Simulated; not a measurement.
All-electron atom: Mc in [Rn] 5f14 6d10 7s2 7p3 (a chosen configuration; the ground configuration is not known).

Method: scalar-relativistic Kohn-Sham, PBE, spin-polarised, spherical densities, point nucleus; open shells are filled with parallel spins first (spin-orbit coupling, left out, can overturn this in heavy ions); hard spherical wall at 4 bohr; computed with a radial shooting solver on a logarithmic mesh with Libxc functionals.

Energy parts (hartree):
part                        energy
total                  -50657.0162
kinetic                 70744.9514
electron-nucleus      -138480.7817
Hartree                 17801.4377
exchange-correlation     -722.6236

Orbitals (lengths in bohr, moments of r in powers of bohr; r(max) is where P^2 peaks):
orbital  occ.  eigenvalue (hartree)      <r^2>    r(max)
1s up       1             -7687.652  0.0001246  0.004770
1s down     1             -7687.650  0.0001246  0.004770
2s up       1             -1588.142   0.001810   0.03209
2s down     1             -1588.141   0.001810   0.03209
2p up       3             -1153.860   0.001989   0.03070
2p down     3             -1153.858   0.001989   0.03070
3s up       1             -427.9880    0.01192   0.09381
3s down     1             -427.9870    0.01192   0.09381
3p up       3             -312.9366    0.01491    0.1042
3p down     3             -312.9356    0.01491    0.1042
3d up       5             -249.8972    0.01282   0.08666
3d down     5             -249.8963    0.01282   0.08666
4s up       1             -123.8935    0.05328    0.2086
4s down     1             -123.8921    0.05328    0.2086
4p up       3             -86.86509    0.06978    0.2377
4p down     3             -86.86373    0.06978    0.2377
4d up       5             -62.91422    0.07542    0.2408
4d down     5             -62.91280    0.07542    0.2408
4f up       7             -41.19029    0.06769    0.2024
4f down     7             -41.18894    0.06769    0.2024
5s up       1             -32.98007     0.2036    0.4146
5s down     1             -32.97748     0.2036    0.4146
5p up       3             -20.61950     0.2811    0.4820
5p down     3             -20.61719     0.2811    0.4820
5d up       5             -11.80507     0.3580    0.5291
5d down     5             -11.80214     0.3579    0.5291
6s up       1              -6.29901     0.8157    0.8118
6s down     1              -6.29226     0.8159    0.8118
5f up       7              -3.80623     0.4985    0.5771
5f down     7              -3.80216     0.4983    0.5770
6p up       3              -2.86353      1.306    0.9949
6p down     3              -2.85788      1.302    0.9953
6d up       5              -0.53542      2.518     1.261
6d down     5              -0.51299      2.435     1.256
7s up       1              -0.47081      4.292     1.823
7s down     1              -0.40985      4.182     1.791
7p up       3               0.18179      6.029     2.391
7p down     0               0.26911      5.997     2.372
6f up       0               0.82243      5.899     2.404
7d up       0               0.89283      6.889     2.812
6f down     0               0.90103      5.797     2.359
7d down     0               0.97129      6.980     2.819

The highest occupied level is 7p up at 4.947 eV. Spin moment in Bohr magnetons: 3. The pressure on the wall is 153 GPa. The density falls to 0.001 e/bohr^3 at r = 3.71 bohr. Summed over all electrons, <r^2> = 75.91 bohr^2, which gives a Langevin (diamagnetic) susceptibility term of -60.1 x 10^-6 cm^3/mol.

Run time: the calculation behind this took 0.39 s of wall time on one thread (processor not recorded).
